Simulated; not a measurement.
`[CH3][GeH]([F])[N]=C=O` + H₂O → `[CH3][GeH]([OH])[F]` + `N=C=O` at 700 K and 1 bar (formal hydrolysis of a Ge–N bond).

Program: an electronic-structure code. Geometries: PBE0-D4/def2-TZVP. ΔE: electronic, gas phase. CCSD(T)/CBS adds triple-zeta CCSD(T) − MP2 to the extrapolated MP2 energy (def2 sets, frozen cores). This one scheme is used for every species. For Ge outer-core shells are correlated without core-valence functions, which leaves a few kJ/mol of doubt a bond. Scalar relativity is left out up to krypton. Each species was taken in one conformer, which may not be the lowest.

| species | CCSD(T)/CBS energy (Eh) | H − E (kJ/mol) | S (J/(mol·K)) |
| --- | --- | --- | --- |
| `[CH3][GeH]([F])[N]=C=O` | -2384.36410 | 241.5 | 507.3 |
| H₂O | -76.37941 | 80.5 | 218.4 |
| `[CH3][GeH]([OH])[F]` | -2292.21807 | 229.5 | 438.2 |
| `N=C=O` | -168.51995 | 89.3 | 283.6 |

H − E and S are ideal-gas, rigid-rotor, harmonic terms from PBE0-D4/def2-TZVP, for one conformer and one mirror image of each species. 1 Eh = 2625.50 kJ/mol, R = 8.31446 J/(mol·K).

**Question.** By hand: ΔE, ΔH, ΔS and ΔG.

**Answer.** ΔE = (-2292.21807) + (-168.51995) − (-2384.36410) − (-76.37941) = 0.00549 Eh = 14.4 kJ/mol. Δ(H − E) = 229.5 + 89.3 − 241.5 − 80.5 = -3.2, so ΔH = 11.2 kJ/mol. ΔS = 438.2 + 283.6 − 507.3 − 218.4 = -3.9 J/(mol·K). ΔG = 11.2 − 700 × (-3.9)/1000 = 13.9 kJ/mol.

**Question.** By hand: the equilibrium constant, and the temperature at which ΔG would vanish if ΔH and ΔS stayed fixed.

**Answer.** log₁₀ K = −ΔG/(RT ln 10) = -1.0. ΔH and −TΔS have one sign here, so there is no such temperature.

The number of gas molecules stays the same, so ΔS is small and ΔH decides. A doubt of 5 kJ/mol in ΔE shifts log₁₀ K by 0.4 here. Other conformers and mirror images would add mixing entropy, several J/(mol·K) or more a flexible species. Modes under 60 cm⁻¹, often nearly free rotors, make the harmonic entropy too high. These are equilibria of isolated gas molecules and say nothing of rates. Largest T1 diagnostic: 0.018 (customary marks: 0.02 for closed shells, 0.045 for open ones).

ΔS is within the doubt of such terms, so its sign, and with it that verdict, could turn.

Wall-clock times of runs on species here (3 to 10 atoms): PBE0-D4/def2-TZVP relaxation (4 runs), 0.8 s to 2.7 min each; PBE0-D4/def2-TZVP vibrational analysis (4 runs), 0.8 s to 3.3 min each. They ran on 2 to 4 threads of Arm Neoverse V1 or Arm Neoverse V2 (where recorded). Some hosts were shared, and the program was a development build.
